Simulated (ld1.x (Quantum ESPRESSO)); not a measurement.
**Building the PAW potential for In (Wu–Cohen, scalar-relativistic).**

Input for ld1.x (Quantum ESPRESSO) 7.5:

```
&input
   title='In', zed=49., rel=1, dft='WC', iswitch=3,
   config='[Kr] 4d10 5s2 5p0',
   nld=3, rlderiv=1.60, eminld=-11.0, emaxld=5.0, deld=0.04
 /
 &inputp
   pseudotype=3, lpaw=.true., tm=.true., lloc=-2, rcloc=0.90,
   nlcc=.false.,
   which_augfun='GAUSS', rmatch_augfun=1.05,
   file_pseudopw='In.UPF', file_wfcaegen='ae.wfc', file_wfcncgen='nc.wfc', file_beta='beta', file_chi='chi', file_wfcusgen='us.wfc'
 /
6
4S  1  0   2.00   0.00  1.10  1.20  0.0
5S  2  0   2.00   0.00  1.10  1.20  0.0
4P  2  1   6.00   0.00  1.20  1.45  0.0
5P  3  1   0.00   0.00  1.20  1.45  0.0
4D  3  2  10.00   0.00  1.10  1.45  0.0
4D  3  2   0.00   0.85  1.10  1.45  0.0
 &test
   configts(1)='4s2 4p6 4d10 5s2 5p0'
 /
```

Command:

```bash
ld1.x < In.in > In.out
```

The program printed (shortened: banner, matrices, multipoles, cross overlaps and the repeated all-electron block are left out):

```
Program LD1 v.7.5
     --------------------------- All-electron run ----------------------------

     In
     scalar relativistic calculation

     atomic number is 49.00
     dft =WC   lsd =0 sic =0 latt =0  beta=0.20 tr2=1.0E-14
     Exchange-correlation= WC
                           (   1   4  11   4   0   0   0)
     mesh =1241 r(mesh) = 100.30140 a.u. xmin = -7.00 dx = 0.01250
     1 Ry =  13.60569312 eV, c = 137.03599908

     n l     nl                  e(Ry)          e(Ha)          e(eV)
     1 0     1S 1( 2.00)     -2040.1847     -1020.0924    -27758.1275
     2 0     2S 1( 2.00)      -305.9406      -152.9703     -4162.5334
     2 1     2P 1( 6.00)      -274.7111      -137.3556     -3737.6351
     3 0     3S 1( 2.00)       -58.4872       -29.2436      -795.7589
     3 1     3P 1( 6.00)       -48.2587       -24.1294      -656.5933
     4 0     4S 1( 2.00)        -9.3394        -4.6697      -127.0692
     4 1     4P 1( 6.00)        -6.2891        -3.1445       -85.5672
     3 2     3D 1(10.00)       -32.3590       -16.1795      -440.2670
     4 2     4D 1(10.00)        -1.9170        -0.9585       -26.0819
     5 0     5S 1( 2.00)        -1.1032        -0.5516       -15.0093
     5 1     5P 1( 0.00)        -0.6183        -0.3091        -8.4120

     final scf error:  9.6E-15 reached in  24 iterations

     Etot =  -11761.415918 Ry,   -5880.707959 Ha, -160022.215677 eV

     Ekin =   12259.004817 Ry,    6129.502409 Ha,  166792.257536 eV
     Encl =  -28414.418489 Ry,  -14207.209244 Ha, -386597.858225 eV
     Eh   =    4711.171690 Ry,    2355.585845 Ha,   64098.756270 eV
     Exc  =    -317.173937 Ry,    -158.586969 Ha,   -4315.371258 eV

     normalization and overlap integrals

     s(1S/1S) =  1.000000  <r> =   0.0297  <r2> =    0.0012  r(max) =   0.0192
     s(2S/2S) =  1.000000  <r> =   0.1285  <r2> =    0.0195  r(max) =   0.1090
     s(2P/2P) =  1.000000  <r> =   0.1122  <r2> =    0.0154  r(max) =   0.0870
     s(3S/3S) =  1.000000  <r> =   0.3488  <r2> =    0.1391  r(max) =   0.3153
     s(3P/3P) =  1.000000  <r> =   0.3473  <r2> =    0.1400  r(max) =   0.3075
     s(4S/4S) =  1.000000  <r> =   0.8478  <r2> =    0.8141  r(max) =   0.7658
     s(4P/4P) =  1.000000  <r> =   0.9217  <r2> =    0.9725  r(max) =   0.8152
     s(3D/3D) =  1.000000  <r> =   0.3244  <r2> =    0.1251  r(max) =   0.2581
     s(4D/4D) =  1.000000  <r> =   1.1795  <r2> =    1.6685  r(max) =   0.9354
     s(5S/5S) =  1.000000  <r> =   2.4648  <r2> =    6.9017  r(max) =   2.1079
     s(5P/5P) =  1.000000  <r> =   3.1602  <r2> =   11.4735  r(max) =   2.6069

     ------------------------ End of All-electron run ------------------------

     --------------------- Generating PAW atomic setup --------------------

      Generating local potential from pseudized AE potential:
      Matching radius rcloc =   0.9000
      Enforcing V''(0)=0 (lloc=-2)

      Local pseudo, rcloc= 0.890 Estimated cut-off energy=    39.18 Ry

      Computing core charge for PAW:

       r > 0.55 : true rho core
       r < 0.55 : rho core = a sin(br)/r    a=  56.39  b=   4.94

      Integrated core pseudo-charge :   7.96
      Wfc-us  4S rcutus= 1.201  Estimated cut-off energy=    36.89 Ry
      Wfc-us  5S rcutus= 1.201  Estimated cut-off energy=    70.63 Ry
      Wfc-us  4P rcutus= 1.467  Estimated cut-off energy=    39.76 Ry
      Wfc-us  5P rcutus= 1.467  Estimated cut-off energy=    73.62 Ry
      Wfc-us  4D rcutus= 1.467  Estimated cut-off energy=    54.28 Ry
      Wfc-us  4D rcutus= 1.467  Estimated cut-off energy=    81.69 Ry

     Required augmentation: GAUSS   radius:    1.050000
     Message from routine us2paw:
     GAUSS augmentation functions are ususally harder than BESSEL; use BESSEL instead unless you have discontinuity in local potential

     Estimated PAW energy = -656.304568 Ryd

     ------------------- End of pseudopotential generation -------------------

     Computing logarithmic derivative in   1.59114
     Computing logarithmic derivative in   1.59114
     Computing the partial wave expansion
     R is outside the sphere for l=    0 j= 0.00
     R is outside the sphere for l=    0 j= 0.00
     R is outside the sphere for l=    1 j= 0.00
     R is outside the sphere for l=    1 j= 0.00
     R is outside the sphere for l=    2 j= 0.00
     R is outside the sphere for l=    2 j= 0.00

     ---------------------- Testing the pseudopotential ----------------------

     In
     scalar relativistic calculation

     atomic number is 49.00   valence charge is 21.00
     dft = SLA  PW   WCX  PBC   lsd =0 sic =0 latt =0  beta=0.20 tr2=1.0E-14
     mesh =1241 r(mesh) = 100.30140 xmin = -7.00 dx = 0.01250

     n l     nl             e AE (Ry)        e PS (Ry)    De AE-PS (Ry)
     1 0     4S   1( 2.00)       -9.33941       -9.33929       -0.00012
     2 1     4P   1( 6.00)       -6.28907       -6.28897       -0.00011
     3 2     4D   1(10.00)       -1.91698       -1.91691       -0.00007
     2 0     5S   1( 2.00)       -1.10317       -1.10313       -0.00004
     3 1     5P   1( 0.00)       -0.61827       -0.61825       -0.00001

     eps = 3.8E-15  iter =  7

     Etot =  -11761.415918 Ry,   -5880.707959 Ha, -160022.215677 eV
     Etotps =  -656.304572 Ry,    -328.152286 Ha,   -8929.478602 eV

     Ekin =     500.945287 Ry,     250.472644 Ha,    6815.707849 eV
     Encl =   -1153.271784 Ry,    -576.635892 Ha,  -15691.061986 eV
     Ehrt =     313.196194 Ry,     156.598097 Ha,    4261.251301 eV
     Ecxc =    -317.174269 Ry,    -158.587134 Ha,   -4315.375766 eV

     ---------------------- End of pseudopotential test ----------------------
```

Generation and configuration tests took about 2.8 s on one core of a shared server CPU.

Transferability test of the new file with ld1.x, input:

```
&input
   title='In', zed=49., rel=1, dft='WC', iswitch=2,
   config='[Kr] 4d10 5s2 5p0'
 /
 &test
   file_pseudo='In.UPF', nconf=8,
   configts(1)='4s2 4p6 4d10 5s2 5p0',
   configts(2)='4s2 4p6 4d10 5s2 5p1',
   configts(3)='4s2 4p6 4d10 5s1 5p0',
   configts(4)='4s2 4p6 4d10 5s0 5p0',
   configts(5)='4s2 4p6 4d10 5s2 5p0.5',
   configts(6)='4s2 4p6 4d10 5s1 5p1',
   configts(7)='4s2 4p6 4d9 5s0 5p0',
   configts(8)='4s2 4p6 4d9 5s2 5p2'
 /
```

```bash
ld1.x < In.test.in > In.test.out
```

Pseudopotential blocks of its output, shortened (energy terms left out):

```
     ---------------------- Testing the pseudopotential ----------------------

     n l     nl             e AE (Ry)        e PS (Ry)    De AE-PS (Ry)
     1 0     4S   1( 2.00)       -9.33941       -9.33929       -0.00012
     2 1     4P   1( 6.00)       -6.28907       -6.28897       -0.00011
     3 2     4D   1(10.00)       -1.91698       -1.91691       -0.00007
     2 0     5S   1( 2.00)       -1.10317       -1.10313       -0.00004
     3 1     5P   1( 0.00)       -0.61827       -0.61825       -0.00001

     eps = 3.8E-15  iter =  7

     Etot =  -11761.415918 Ry,   -5880.707959 Ha, -160022.215677 eV
     Etotps =  -656.304572 Ry,    -328.152286 Ha,   -8929.478602 eV

     ---------------------- End of pseudopotential test ----------------------

          ---------------------- Testing the pseudopotential ----------------------

     n l     nl             e AE (Ry)        e PS (Ry)    De AE-PS (Ry)
     1 0     4S   1( 2.00)       -8.78640       -8.78634       -0.00006
     2 1     4P   1( 6.00)       -5.73573       -5.73563       -0.00010
     3 2     4D   1(10.00)       -1.36492       -1.36477       -0.00015
     2 0     5S   1( 2.00)       -0.60788       -0.60780       -0.00008
     3 1     5P   1( 1.00)       -0.18381       -0.18384        0.00003

     eps = 1.3E-15  iter = 13

     Etot =  -11761.809190 Ry,   -5880.904595 Ha, -160027.566413 eV
     Etotps =  -656.697953 Ry,    -328.348976 Ha,   -8934.830816 eV
     dEtot_ae =      -0.393272 Ry
     dEtot_ps =      -0.393381 Ry,   Delta E=       0.000109 Ry

     ---------------------- End of pseudopotential test ----------------------

          ---------------------- Testing the pseudopotential ----------------------

     n l     nl             e AE (Ry)        e PS (Ry)    De AE-PS (Ry)
     1 0     4S   1( 2.00)      -10.11915      -10.11902       -0.00012
     2 1     4P   1( 6.00)       -7.06883       -7.06872       -0.00012
     3 2     4D   1(10.00)       -2.68683       -2.68673       -0.00010
     2 0     5S   1( 1.00)       -1.74116       -1.74111       -0.00005
     3 1     5P   1( 0.00)       -1.18492       -1.18495        0.00003

     eps = 8.8E-15  iter = 14

     Etot =  -11759.997646 Ry,   -5879.998823 Ha, -160002.919103 eV
     Etotps =  -654.886089 Ry,    -327.443044 Ha,   -8910.179154 eV
     dEtot_ae =       1.418272 Ry
     dEtot_ps =       1.418483 Ry,   Delta E=      -0.000211 Ry

     ---------------------- End of pseudopotential test ----------------------

          ---------------------- Testing the pseudopotential ----------------------

     n l     nl             e AE (Ry)        e PS (Ry)    De AE-PS (Ry)
     1 0     4S   1( 2.00)      -10.96877      -10.96878        0.00000
     2 1     4P   1( 6.00)       -7.91766       -7.91763       -0.00003
     3 2     4D   1(10.00)       -3.52059       -3.52052       -0.00008
     2 0     5S   1( 0.00)       -2.42283       -2.42281       -0.00002
     3 1     5P   1( 0.00)       -1.80146       -1.80157        0.00011

     eps = 1.0E-15  iter = 12

     Etot =  -11757.919784 Ry,   -5878.959892 Ha, -159974.648345 eV
     Etotps =  -652.807897 Ry,    -326.403949 Ha,   -8881.903918 eV
     dEtot_ae =       3.496134 Ry
     dEtot_ps =       3.496675 Ry,   Delta E=      -0.000540 Ry

     ---------------------- End of pseudopotential test ----------------------

          ---------------------- Testing the pseudopotential ----------------------

     n l     nl             e AE (Ry)        e PS (Ry)    De AE-PS (Ry)
     1 0     4S   1( 2.00)       -9.04556       -9.04549       -0.00007
     2 1     4P   1( 6.00)       -5.99504       -5.99495       -0.00009
     3 2     4D   1(10.00)       -1.62390       -1.62380       -0.00010
     2 0     5S   1( 2.00)       -0.84356       -0.84350       -0.00005
     3 1     5P   1( 0.50)       -0.38956       -0.38958        0.00002

     eps = 1.4E-15  iter = 12

     Etot =  -11761.667007 Ry,   -5880.833504 Ha, -160025.631913 eV
     Etotps =  -656.555726 Ry,    -328.277863 Ha,   -8932.895724 eV
     dEtot_ae =      -0.251089 Ry
     dEtot_ps =      -0.251154 Ry,   Delta E=       0.000065 Ry

     ---------------------- End of pseudopotential test ----------------------

          ---------------------- Testing the pseudopotential ----------------------

     n l     nl             e AE (Ry)        e PS (Ry)    De AE-PS (Ry)
     1 0     4S   1( 2.00)       -9.45910       -9.45907       -0.00003
     2 1     4P   1( 6.00)       -6.40858       -6.40846       -0.00012
     3 2     4D   1(10.00)       -2.03136       -2.03114       -0.00023
     2 0     5S   1( 1.00)       -1.17633       -1.17619       -0.00013
     3 1     5P   1( 1.00)       -0.67835       -0.67845        0.00010

     eps = 8.7E-16  iter = 11

     Etot =  -11760.924291 Ry,   -5880.462145 Ha, -160015.526741 eV
     Etotps =  -655.813014 Ry,    -327.906507 Ha,   -8922.790612 eV
     dEtot_ae =       0.491628 Ry
     dEtot_ps =       0.491558 Ry,   Delta E=       0.000070 Ry

     ---------------------- End of pseudopotential test ----------------------

          ---------------------- Testing the pseudopotential ----------------------

     n l     nl             e AE (Ry)        e PS (Ry)    De AE-PS (Ry)
     1 0     4S   1( 2.00)      -12.33213      -12.33174       -0.00039
     2 1     4P   1( 6.00)       -9.25901       -9.25873       -0.00028
     3 2     4D   1( 9.00)       -4.78626       -4.78597       -0.00029
     2 0     5S   1( 0.00)       -3.31938       -3.31958        0.00021
     3 1     5P   1( 0.00)       -2.60552       -2.60555        0.00003

     eps = 3.0E-15  iter = 18

     Etot =  -11753.774544 Ry,   -5876.887272 Ha, -159918.249480 eV
     Etotps =  -648.662122 Ry,    -324.331061 Ha,   -8825.497774 eV
     dEtot_ae =       7.641375 Ry
     dEtot_ps =       7.642450 Ry,   Delta E=      -0.001075 Ry

     ---------------------- End of pseudopotential test ----------------------

          ---------------------- Testing the pseudopotential ----------------------

     n l     nl             e AE (Ry)        e PS (Ry)    De AE-PS (Ry)
     1 0     4S   1( 2.00)       -9.27465       -9.27381       -0.00084
     2 1     4P   1( 6.00)       -6.20609       -6.20534       -0.00076
     3 2     4D   1( 9.00)       -1.77286       -1.77207       -0.00079
     2 0     5S   1( 2.00)       -0.75869       -0.75841       -0.00028
     3 1     5P   1( 2.00)       -0.27106       -0.27116        0.00010

     eps = 6.1E-15  iter = 19

     Etot =  -11760.468229 Ry,   -5880.234115 Ha, -160009.321712 eV
     Etotps =  -655.357267 Ry,    -327.678633 Ha,   -8916.589860 eV
     dEtot_ae =       0.947689 Ry
     dEtot_ps =       0.947305 Ry,   Delta E=       0.000384 Ry

     ---------------------- End of pseudopotential test ----------------------
```
